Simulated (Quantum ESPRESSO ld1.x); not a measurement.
The numbers below are computed, except where a source is named.
Bk3+, configuration [Xe] 4f14 5d10 5f8 6s1.75 6p6 7s0.25 (fractional occupations, a model configuration). Code: ld1.x of Quantum ESPRESSO 7.5. Model: non-relativistic Kohn-Sham, exchange-only LDA, spin-polarised, spherical densities, point nucleus; open shells are filled with parallel spins first; relativity is left out, which matters for an element this heavy.

Unscreened Slater integrals over Kohn-Sham orbitals (hartree). They are taken over the spin-up orbitals.

F0(7s,7s): 0.26024
F0(7s,5f): 0.33206
G3(7s,5f): 0.016254
F0(7s,6p): 0.31549
G1(7s,6p): 0.026299
F0(7s,6s): 0.31993
G0(7s,6s): 0.016114
F0(5f,5f): 0.85073
F2(5f,5f): 0.42752
F4(5f,5f): 0.28081
F6(5f,5f): 0.20679
F0(5f,6p): 0.61662
F2(5f,6p): 0.25216
G2(5f,6p): 0.13715
G4(5f,6p): 0.10583
F0(5f,6s): 0.66618
G3(5f,6s): 0.15064
F0(6p,6p): 0.52948
F2(6p,6p): 0.29103
F0(6p,6s): 0.55556
G1(6p,6s): 0.38360
F0(6s,6s): 0.58724

Derived for the open shells (J is the average intra-shell exchange parameter used in DFT+U). 5f: F4/F2 = 0.657, F6/F2 = 0.484, J = (286 F2 + 195 F4 + 250 F6)/6435 = 0.03554 hartree.

The calculation behind this took 1.4 s (wall time) on one thread (processor not recorded).
